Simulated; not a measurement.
Program: an electronic-structure code.

Input file:

```yaml
accuracy: low
crystal:
  lattice:
    - [0.0, 5.43, 5.43]
    - [5.43, 0.0, 5.43]
    - [5.43, 5.43, 0.0]
  atoms:
    - { symbol: Si, position: [0.0043295, 0.0020393, -0.00139376] }
    - { symbol: Si, position: [0.11752986, 0.18044921, 0.08224171] }
    - { symbol: Si, position: [-0.0062836, 0.04732285, 0.45359561] }
    - { symbol: Si, position: [0.14691705, 0.07611593, 0.62753569] }
    - { symbol: Si, position: [-0.02235996, 0.55190425, -0.0265195] }
    - { symbol: Si, position: [0.11955528, 0.62606037, 0.12874129] }
    - { symbol: Si, position: [0.00700784, 0.44758817, 0.50497168] }
    - { symbol: Si, position: [0.13470472, 0.57850168, 0.61722685] }
    - { symbol: Si, position: [0.49052068, 0.01567899, -0.00183601] }
    - { symbol: Si, position: [0.62913642, 0.12616557, 0.12282545] }
    - { symbol: Si, position: [0.52104623, -0.01796789, 0.49641968] }
    - { symbol: Si, position: [0.62876927, 0.12246178, 0.62467481] }
    - { symbol: Si, position: [0.49500198, 0.50041517, 0.00228676] }
    - { symbol: Si, position: [0.60440853, 0.64054079, 0.12647267] }
    - { symbol: Si, position: [0.50038275, 0.49190623, 0.50313617] }
    - { symbol: Si, position: [0.63373666, 0.60703032, 0.6288797] }
    - { symbol: O, position: [0.07567587, 0.81233848, 0.42900747], spin: 1.0 }
magnetization:
  spin_polarized: true
basis:
  ecutwfc: 420.0
kpoints:
  mp_grid: { grid: [2, 2, 2] }
hamiltonian:
  xc: pbe
  pseudopotentials: { kind: paw, paw: { folder: soft_1 } }
scf:
  occupations: { method: fermi_dirac, width: 0.02 }
  lower_state_search: "off"
  max_iter: 79
md:
  timestep: 1
  n_steps: 25
  ensemble: nve
  temperature: 2100.0
  initial_velocities: maxwell_boltzmann
  seed: 486114
  friction: 0.01
```

Run as:

```bash
$ dft run input.yaml --threads 1 --pin off --max-ram 3072MiB --backend cpu --events-out ev --progress --plain --runs-dir out
```

What does the program answer?

The program refused the input.

```
Error: invalid value for `md.friction`: only applies to ensemble: nvt_langevin or npt_langevin — drop it or switch ensemble
```

The PBE dynamics run behind this (17 atoms in its input) lasted 0.02 s of wall time on one thread of Arm Neoverse V2. The host was shared with other jobs. The program was a development build.
